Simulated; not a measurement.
Calculated with an electronic-structure code (gas phase, PBE0-D4/def2-TZVP geometries, no zero-point term in ΔE). CBS: MP2 limit from def2 TZ/QZ plus the TZ coupled-cluster correction, frozen cores. Functionals use def2-TZVPP. Each species was taken in one conformer, which may not be the lowest.

Consider the ligand exchange at a B–C bond: `BC1(O)CC1` + `NB(O)Cl` → `BOB(N)Cl` + `OC1CC1`.

```csv
level,ΔE (eV)
PBE-D4,-0.75
HF/def2-QZVPP,-1.44
MP2/def2-QZVPP,-0.88
MP2/CBS(def2),-0.87
```

(1) What does CCSD(T)/CBS give? (An estimate is asked.)

Largest T1 diagnostic among the species: 0.012.

Answers

(1) The program gave: -0.94 eV. The listed levels differ from it by 0.19, -0.50, 0.06, 0.07 eV.

In def2-TZVPP, CCSD(T) changes the Hartree–Fock value by +0.48 eV (the triples alone add +0.09 eV) and MP2 changes it by +0.55 eV. From PBE to PBE0 (25 % exact exchange), in def2-TZVPP and without D4, ΔE moves by −0.09 eV.

CCSD(T)/CBS has its own doubt, a few kJ/mol and more with outer-core shells, so smaller differences from it don't rank the levels.

Wall times of runs on species here: CCSD(T)/def2-TZVPP single point (4 runs), 26 s to 2.2 min each. They ran on 2 to 4 threads of various Arm Neoverse and Intel Xeon processors (where recorded). Some shared hosts; development build.
